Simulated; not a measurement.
Reaction (formal exchange of groups at the Si–O bond): `FB(F)O[SiH3]` + `CSC(C)C` → `CC(C)S[SiH3]` + `COB(F)F`

Gas-phase electronic energies from the program, PBE0-D4/def2-TZVP geometries. CBS: MP2 limit from def2 TZ/QZ plus the TZ coupled-cluster correction, frozen cores. DFT in def2-TZVPP. B3LYP here is the variant with VWN-RPA as its local correlation; programs differ in this. Each species was taken in one conformer, which may not be the lowest.

`FB(F)O[SiH3]`:

Z-matrix (Å, degrees):
```
Si
O 1 1.661
H 1 1.483 2 109.6
H 1 1.483 2 109.6 3 121.0
H 1 1.479 2 106.3 3 -119.5
B 2 1.339 1 133.7 3 -60.4
F 6 1.328 2 121.9 1 -0.1
F 6 1.319 2 120.5 1 179.9
```

`CSC(C)C`:

Cartesian coordinates in Å:
```
C 0.014 1.019 -1.803
S -0.655 -0.612 -1.452
C -0.297 -0.813 0.320
C 1.192 -0.845 0.618
C -1.035 0.192 1.186
H -0.488 1.800 -1.230
H 1.091 1.066 -1.633
H -0.174 1.197 -2.862
H -0.712 -1.809 0.509
H 1.363 -1.084 1.672
H 1.654 0.127 0.427
H 1.702 -1.590 0.006
H -2.106 0.183 0.977
H -0.886 -0.038 2.245
H -0.663 1.206 1.020
```

`CC(C)S[SiH3]`:

```xyz
15

C     0.855    0.841   -0.829
C    -0.453    0.284   -0.302
C    -1.578    1.299   -0.387
S    -0.322   -0.233    1.460
Si    0.860   -1.988    1.285
H     1.161    1.714   -0.248
H     0.739    1.145   -1.873
H     1.661    0.106   -0.780
H    -0.733   -0.608   -0.869
H    -1.709    1.622   -1.424
H    -2.521    0.880   -0.033
H    -1.349    2.182    0.215
H     0.846   -2.624    2.625
H     2.269   -1.715    0.891
H     0.273   -2.906    0.270
```

`COB(F)F`:

Z-matrix (Å, degrees):
```
C
O 1 1.417
H 1 1.091 2 111.8
H 1 1.091 2 108.6 3 120.8
H 1 1.091 2 108.6 3 -120.8
B 2 1.338 1 122.7 3 0.0
F 6 1.328 2 123.0 1 -0.0
F 6 1.321 2 119.2 1 180.0
```

```json
{"level": "PBE-D4", "ΔE (kJ/mol)": "62.3", "difference from CCSD(T)/CBS": "-16.3"}
{"level": "r2SCAN-D4", "ΔE (kJ/mol)": "72.3", "difference from CCSD(T)/CBS": "-6.3"}
{"level": "PBE0-D4", "ΔE (kJ/mol)": "67.0", "difference from CCSD(T)/CBS": "-11.6"}
{"level": "B3LYP-D4", "ΔE (kJ/mol)": "74.1", "difference from CCSD(T)/CBS": "-4.5"}
{"level": "ωB97X-V", "ΔE (kJ/mol)": "74.5", "difference from CCSD(T)/CBS": "-4.1"}
{"level": "ωB97M-V", "ΔE (kJ/mol)": "76.5", "difference from CCSD(T)/CBS": "-2.1"}
{"level": "B2PLYP", "ΔE (kJ/mol)": "78.3", "difference from CCSD(T)/CBS": "-0.3"}
{"level": "PBE", "ΔE (kJ/mol)": "62.9", "difference from CCSD(T)/CBS": "-15.7"}
{"level": "r2SCAN", "ΔE (kJ/mol)": "72.4", "difference from CCSD(T)/CBS": "-6.2"}
{"level": "PBE0", "ΔE (kJ/mol)": "67.6", "difference from CCSD(T)/CBS": "-11.0"}
{"level": "B3LYP", "ΔE (kJ/mol)": "75.2", "difference from CCSD(T)/CBS": "-3.4"}
{"level": "HF/def2-TZVPP", "ΔE (kJ/mol)": "85.2", "difference from CCSD(T)/CBS": "6.6"}
{"level": "MP2/def2-TZVPP", "ΔE (kJ/mol)": "81.8", "difference from CCSD(T)/CBS": "3.2"}
{"level": "SCS-MP2/def2-TZVPP", "ΔE (kJ/mol)": "82.1", "difference from CCSD(T)/CBS": "3.5"}
{"level": "CCSD/def2-TZVPP", "ΔE (kJ/mol)": "79.3", "difference from CCSD(T)/CBS": "0.7"}
{"level": "CCSD(T)/def2-TZVPP", "ΔE (kJ/mol)": "77.2", "difference from CCSD(T)/CBS": "-1.4"}
{"level": "HF/def2-QZVPP", "ΔE (kJ/mol)": "87.0", "difference from CCSD(T)/CBS": "8.4"}
{"level": "MP2/def2-QZVPP", "ΔE (kJ/mol)": "83.2", "difference from CCSD(T)/CBS": "4.6"}
{"level": "SCS-MP2/def2-QZVPP", "ΔE (kJ/mol)": "83.5", "difference from CCSD(T)/CBS": "4.9"}
{"level": "HF/CBS(def2)", "ΔE (kJ/mol)": "87.3", "difference from CCSD(T)/CBS": "8.7"}
{"level": "MP2/CBS(def2)", "ΔE (kJ/mol)": "83.2", "difference from CCSD(T)/CBS": "4.6"}
{"level": "CCSD/CBS(def2)", "ΔE (kJ/mol)": "80.7", "difference from CCSD(T)/CBS": "2.1"}
{"level": "CCSD(T)/CBS", "ΔE (kJ/mol)": "78.6", "difference from CCSD(T)/CBS": "0"}
```

Largest T1 diagnostic among the species: 0.012.

From PBE to PBE0 (25 % exact exchange), in def2-TZVPP and without D4, ΔE moves by +4.7 kJ/mol. In def2-TZVPP, CCSD(T) changes the Hartree–Fock value by −7.9 kJ/mol (the triples alone add −2.1 kJ/mol) and MP2 changes it by −3.4 kJ/mol.

CCSD(T)/CBS has its own doubt, a few kJ/mol and more with outer-core shells, so smaller differences from it don't rank the levels.

Wall-clock times of runs on species here (8 to 15 atoms): PBE0-D4/def2-TZVPP single point (4 runs), 1.7 to 4.2 s each on 2 to 4 threads, plus one NVIDIA H100 GPU for one of the runs; B3LYP-D4/def2-TZVPP single point (4 runs), 2.8 to 8 s each on 2 to 4 threads, plus one NVIDIA H100 GPU for one of the runs; wB97X-V/def2-TZVPP single point (4 runs), 2.8 to 11 s each on 2 to 4 threads, plus one NVIDIA H100 GPU for one of the runs; B97M-V/def2-TZVPP single point (3 runs), 4.2 to 12 s each on 2 to 4 threads; PBE0-D4/def2-TZVP relaxation (4 runs), 18 to 98 s each on 2 to 4 threads, plus one NVIDIA H100 GPU for one of the runs; PBE0-D4/def2-TZVP vibrational analysis (3 runs), 67 s to 4.4 min each on 2 to 4 threads. They ran on AMD EPYC 7R13 or Arm Neoverse V1 (where recorded). Some hosts and some GPUs were shared, and the program was a development build.
